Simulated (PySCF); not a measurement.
Several orderings of computed values.

All species are isolated and taken at one optimised geometry, non-relativistic unless stated. Electronic properties by PySCF.

The conformers computed, where there is a choice (atom-mapped SMILES and torsion angles):
- `[O:1]=[C:2]([OH:3])[c:4]1[n:5][cH:6][n:7][c:8]([Cl:9])[n:10]1`: O1–C2–C4–N5 -5°, H–O3–C2–O1 0°
- `[CH:1]#[C:2][CH2:3][AsH2:4]`: H–As4–C3–C2 -46°, H–As4–C3–C2 46°
- `[BH2:1][c:2]1[cH:3][cH:4][c:5]([B:6]([F:7])[F:8])[cH:9][cH:10]1`: C4–C5–B6–F7 1°
- `[CH2:1]=[C:2]([C:3]#[C:4][CH3:5])[B:6]([OH:7])[OH:8]`: C1–C2–B6–O7 -153°, H–O7–B6–C2 180°, H–O8–B6–C2 6°

Problem. Rank by HOMO energy, highest first (wB97X-D/def2-SVPD at PBE0-D3(BJ)/def2-SVP geometries).
A. `c1cncpc1`
B. `n1cnc(Cl)nc1C(=O)O`
C. `C[Si+](C)C`
D. `Fc1ccc2ccccn12`
E. `C#CC[AsH2]`
F. `N#Cc1cscn1`

Solution. D (-7.23 eV), E (-8.87 eV), A (-9.06 eV), F (-9.78 eV), B (-10.47 eV), C (-16.59 eV).

Problem. Give the two extremes of that set in hartree.

Solution. `C[Si+](C)C`: -0.610 Eh; `Fc1ccc2ccccn12`: -0.266 Eh.

Problem. Rank by lowest triplet excitation (Tamm–Dancoff), lowest first (TDA wB97X-D/def2-SVPD at PBE0-D3(BJ)/def2-SVP geometries).
A. `C[SiH]1[SiH2][SiH2][SiH2]1`
B. `n1cccpc1`
C. `c1(nc(C(O)=O)ncn1)Cl`
D. `n12c(F)ccc1cccc2`
E. `C[Si+](C)C`
F. `C#CC[AsH2]`

Solution. D (2.78 eV), B (3.30 eV), C (3.77 eV), A (4.85 eV), F (5.04 eV), E (5.31 eV).

Problem. Rank by lowest singlet excitation, lowest first (TDDFT wB97X-D/def2-SVPD at PBE0-D3(BJ)/def2-SVP geometries).
A. `Fc1ccc2ccccn12`
B. `N#CC1=CSC=N1`
C. `Bc1ccc(B(F)F)cc1`
D. `C(B(O)O)(=C)C#CC`
E. `[AsH2]CC#C`
F. `C[Si+](C)C`
G. `C[SiH]1[SiH2][SiH2][SiH2]1`

Solution. A (3.85 eV), C (4.50 eV), D (4.80 eV), G (5.12 eV), B (5.56 eV), F (5.74 eV), E (6.16 eV).

Problem. By how much do the two ends of that ranking differ?

Solution. By 2.31 eV, between `C#CC[AsH2]` and `Fc1ccc2ccccn12`.

Problem. Rank by static isotropic polarisability, highest first (wB97X-D/def2-SVPD at PBE0-D3(BJ)/def2-SVP geometries).
A. `O=C(O)C1=NC=NC(Cl)=N1`
B. `c1pcccn1`
C. `C(C[AsH2])#C`
D. `c1cc(ccc1B(F)F)B`
E. `Fc1ccc2ccccn12`
F. `C[Si+](C)C`
G. `C[SiH]1[SiH2][SiH2][SiH2]1`
H. `N#CC1=CSC=N1`

Solution. G (131.4 au), E (101.3 au), D (98.5 au), A (85.1 au), B (75.5 au), H (73.6 au), C (68.4 au), F (55.4 au).

Problem. Rank by vertical ionisation energy, highest first (ΔSCF wB97X-D/def2-SVPD at PBE0-D3(BJ)/def2-SVP geometries).
A. `C[SiH]1[SiH2][SiH2][SiH2]1`
B. `C#CC[AsH2]`
C. `C[Si+](C)C`
D. `FC1=CC=C2C=CC=CN12`
E. `O=C(O)C1=NC=NC(Cl)=N1`

Solution. C (16.97 eV), E (10.69 eV), B (9.23 eV), A (8.95 eV), D (7.32 eV).

Problem. Rank by HOMO–LUMO gap, highest first (wB97X-D/def2-SVPD at PBE0-D3(BJ)/def2-SVP geometries).
A. `C[SiH]1[SiH2][SiH2][SiH2]1`
B. `C=C(C#CC)B(O)O`
C. `c1(F)n2c(cccc2)cc1`
D. `O=C(O)C1=NC=NC(Cl)=N1`
E. `c1c(ccc(B(F)F)c1)B`

Solution. A (9.77 eV), D (9.23 eV), B (9.09 eV), E (8.67 eV), C (7.94 eV).

Problem. By how much do the two ends of that ranking differ?

Solution. By 1.83 eV, between `C[SiH]1[SiH2][SiH2][SiH2]1` and `Fc1ccc2ccccn12`.

Note: wB97X-D ran without an empirical dispersion term, which enters the total energy and its gradient alone.

Time and hardware: 9 timed runs behind this (TDDFT wB97X-D/def2-SVPD; inputs of 9 to 16 atoms) took 28 s to 7 min of wall time each (median 1.8 min), on one thread of Arm Neoverse N1 (where recorded). Some hosts were shared with other jobs.
